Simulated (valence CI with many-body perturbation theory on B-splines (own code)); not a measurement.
## E1 transitions of Hs27+

Calculated by valence CI with perturbative core correlation (CI+MBPT): three valence electrons over a frozen Dirac-Fock core [Xe] 4f14 5d10, a basis of 7 s, 7 p, 7 d, 7 f, 4 g, 2 h functions for each j, with the one-electron correlation potential Σ1 (screened to all orders), the two-electron term Σ2, the three-electron term Σ3, Breit, model QED; selected single and double excitations, second order for the rest, scaled by the run's own slope (own B-spline code, finite nucleus).

The last digits are not significant, and no measured levels were compared; by estimate large intervals hold to a few tenths of a per cent, small ones and those within an open d or f shell to about a per cent. Excitations out of the core, of the other parity, are not computed and may begin above about 146 eV (a cautious bound); beyond it only levels of the ground parity were kept, without lifetimes. The start configuration was taken from a lighter ion of the sequence.

Lines 151 to 200 of 600 in falling wavelength, among levels below 1177800 cm⁻¹, chosen from the strongest by gf and those to the six lowest levels. Wavelengths and rates use the calculated energies. Electric multipoles are in the length gauge, E1 and E2 with the static RPA response of the core. Weak lines are less certain than strong ones. Lines between different terms over intervals too small for the method are left out, as are lines whose strength nearly cancels. The highest levels of a list are the least certain.

Levels are named by their leading jj configuration (3d3/2^4 stands for four electrons in 3d with j = 3/2), which in mixed levels can hold well under half, so a name can repeat and another be missing. Letters in brackets count levels of one name in rising energy.

```tsv
λ vac (nm)	Upper	Lower	A (s⁻¹)	S (a.u.) with core polarisation	S without
25.81	(5f7/2 6p1/2 6p3/2) J=9/2 [b]	(5f7/2 6s 6p3/2) J=11/2	1.51e+09	1.28e-01	1.90e-01
25.79	(5f5/2 6s 6p1/2) J=5/2 [b]	(5f5/2^3) J=5/2	6.39e+08	3.25e-02	4.84e-02
25.67	(5f5/2 5f7/2 6p1/2) J=13/2	(5f5/2 5f7/2 6s) J=11/2 [a]	4.19e+08	4.90e-02	7.20e-02
25.59	(5f7/2 6p1/2 6p3/2) J=3/2	(5f7/2 6s 6p3/2) J=5/2 [a]	4.18e+09	1.38e-01	2.05e-01
25.58	(5f5/2 6p1/2 6p3/2) J=5/2 [b]	(5f5/2 6s 6p3/2) J=7/2 [a]	4.78e+09	2.37e-01	3.53e-01
25.56	(5f7/2 6p1/2 6p3/2) J=11/2	(5f7/2 6s 6p3/2) J=9/2 [a]	8.99e+08	8.88e-02	1.30e-01
25.54	(5f5/2 6p1/2 6p3/2) J=9/2	(5f5/2 6s 6p3/2) J=7/2 [a]	1.45e+09	1.19e-01	1.76e-01
25.53	(5f7/2 6p1/2 6p3/2) J=5/2 [b]	(5f7/2 6s 6p3/2) J=5/2 [a]	1.34e+09	6.60e-02	9.80e-02
25.48	(5f7/2 6p1/2 6p3/2) J=11/2	(5f7/2 6s 6p3/2) J=11/2	8.31e+09	8.14e-01	1.21e+00
25.47	(5f5/2 5f7/2 6p1/2) J=5/2 [b]	(5f5/2 5f7/2 6s) J=7/2 [a]	1.27e+09	6.23e-02	9.25e-02
25.42	(5f7/2^2 6p1/2) J=11/2	(5f5/2 5f7/2 6s) J=11/2 [b]	3.33e+08	3.24e-02	4.82e-02
25.38	(5f5/2 6p1/2 6p3/2) J=1/2	(5f5/2 6s 6p3/2) J=1/2	2.57e+09	4.15e-02	6.19e-02
25.26	(5f5/2 6p1/2 6p3/2) J=7/2 [b]	(5f5/2 6s 6p3/2) J=5/2 [a]	4.58e+08	2.92e-02	4.37e-02
25.04	(5f5/2^2 6p1/2) J=1/2	(5f5/2^2 6s) J=3/2	6.51e+07	1.01e-03	1.54e-03
25.02	(5f5/2 6p1/2 6p3/2) J=3/2 [b]	(5f5/2 6s 6p3/2) J=5/2 [a]	4.16e+09	1.29e-01	1.91e-01
24.99	(5f5/2 6p1/2 6p3/2) J=1/2	(5f5/2 6s 6p3/2) J=3/2 [a]	6.52e+09	1.00e-01	1.49e-01
24.98	(5f5/2 6s 6p1/2) J=3/2	(5f5/2^3) J=3/2	1.88e+06	5.80e-05	8.29e-05
24.89	(5f5/2 6s 6p1/2) J=5/2 [b]	(5f5/2^3) J=3/2	1.02e+06	4.67e-05	6.71e-05
24.69	(5f7/2 6p1/2 6p3/2) J=7/2 [b]	(5f5/2 6s 6p3/2) J=5/2 [b]	5.83e+08	3.46e-02	5.16e-02
24.61	(5f5/2 6p1/2^2) J=5/2	(5f5/2 6s 6p1/2) J=5/2 [a]	1.54e+09	6.79e-02	1.01e-01
24.58	(5f7/2 6p1/2 6p3/2) J=5/2 [b]	(5f5/2 6s 6p3/2) J=3/2 [b]	7.50e+08	3.30e-02	4.91e-02
24.55	(5f5/2 5f7/2 6p1/2) J=11/2 [a]	(5f5/2^2 6s) J=9/2	6.18e+08	5.41e-02	7.96e-02
24.53	(5f7/2 6p1/2^2) J=7/2	(5f7/2 6s 6p1/2) J=7/2 [a]	1.26e+09	7.35e-02	1.09e-01
24.51	(5f5/2 5f7/2 6p1/2) J=9/2 [a]	(5f5/2^2 6s) J=9/2	1.54e+08	1.12e-02	1.67e-02
24.44	(5f7/2^2 6p1/2) J=13/2	(5f5/2 5f7/2 6s) J=13/2	2.77e+08	2.80e-02	4.11e-02
24.29	(5f5/2 5f7/2 6p1/2) J=7/2 [a]	(5f5/2^2 6s) J=9/2	3.99e+07	2.26e-03	3.38e-03
24.05	(5f7/2 6s 6p1/2) J=7/2 [a]	(5f5/2^3) J=5/2	9.42e+06	5.17e-04	7.73e-04
24.03	(5f7/2^2 6p1/2) J=9/2	(5f5/2 5f7/2 6s) J=7/2 [b]	4.20e+08	2.87e-02	4.23e-02
23.99	(5f5/2 5f7/2 6p1/2) J=9/2 [a]	(5f5/2^2 6s) J=7/2	1.07e+07	7.29e-04	1.04e-03
23.90	(5f5/2 6s 6p1/2) J=7/2	(5f5/2^3) J=9/2	1.54e+06	8.30e-05	1.18e-04
23.78	(5f5/2 5f7/2 6p1/2) J=7/2 [a]	(5f5/2^2 6s) J=7/2	1.60e+06	8.47e-05	1.35e-04
23.72	(5f5/2 5f7/2 6p1/2) J=9/2 [b]	(5f5/2^2 6s) J=9/2	1.64e+08	1.08e-02	1.59e-02
23.60	(6s^2 6p1/2) J=1/2	(5f5/2^2 6s) J=3/2	4.79e+06	6.21e-05	9.95e-05
23.55	(5f5/2 5f7/2 6p1/2) J=5/2 [a]	(5f5/2^2 6s) J=7/2	8.27e+06	3.20e-04	4.82e-04
23.47	(5f5/2 5f7/2 6p1/2) J=7/2 [b]	(5f5/2^2 6s) J=9/2	1.46e+07	7.43e-04	1.09e-03
23.40	(5f5/2 5f7/2 6p1/2) J=3/2 [a]	(5f5/2^2 6s) J=3/2	1.07e+07	2.72e-04	4.17e-04
23.23	(5f5/2 5f7/2 6p1/2) J=9/2 [b]	(5f5/2^2 6s) J=7/2	6.70e+07	4.15e-03	6.11e-03
23.01	(5f5/2 5f7/2 6p1/2) J=1/2	(5f5/2^2 6s) J=3/2	3.32e+07	3.99e-04	6.07e-04
22.99	(5f5/2 5f7/2 6p1/2) J=7/2 [b]	(5f5/2^2 6s) J=7/2	2.58e+07	1.24e-03	1.84e-03
22.92	(5f5/2 5f7/2 6p1/2) J=5/2 [b]	(5f5/2^2 6s) J=3/2	1.14e+08	4.06e-03	5.96e-03
22.74	(5f5/2 5f7/2 6p1/2) J=11/2 [b]	(5f5/2^2 6s) J=9/2	1.74e+07	1.21e-03	1.76e-03
22.56	(5f7/2 6s 6p1/2) J=5/2	(5f5/2^3) J=5/2	1.58e+07	5.38e-04	8.05e-04
22.50	(5f7/2 6s 6p1/2) J=7/2 [b]	(5f5/2^3) J=5/2	1.28e+07	5.75e-04	8.55e-04
22.25	(5f5/2 5f7/2 6p1/2) J=3/2 [b]	(5f5/2^2 6s) J=3/2	1.44e+07	3.12e-04	4.52e-04
22.15	(5f5/2 5f7/2 6p1/2) J=5/2 [b]	(5f5/2^2 6s) J=7/2	1.18e+06	3.79e-05	5.54e-05
21.15	(5f7/2^2 6p1/2) J=11/2	(5f5/2^2 6s) J=9/2	1.09e+06	6.09e-05	8.53e-05
20.52	(5f7/2^2 6p1/2) J=9/2	(5f5/2^2 6s) J=7/2	2.60e+06	1.11e-04	1.62e-04
20.28	(5f7/2^2 6p1/2) J=5/2	(5f5/2^2 6s) J=3/2	1.95e+06	4.80e-05	7.08e-05
19.65	(5f5/2 6s 6d3/2) J=5/2 [a]	(5f5/2 6s 6p3/2) J=3/2 [b]	3.25e+09	7.30e-02	9.75e-02
19.57	(5f5/2 6s 6d3/2) J=3/2 [a]	(5f5/2 6s 6p3/2) J=3/2 [b]	1.52e+09	2.25e-02	2.97e-02
```

Timing: the run behind this took 3.3 min of wall time on one thread of Arm Neoverse N1. The host was shared with other jobs, which can slow a run.
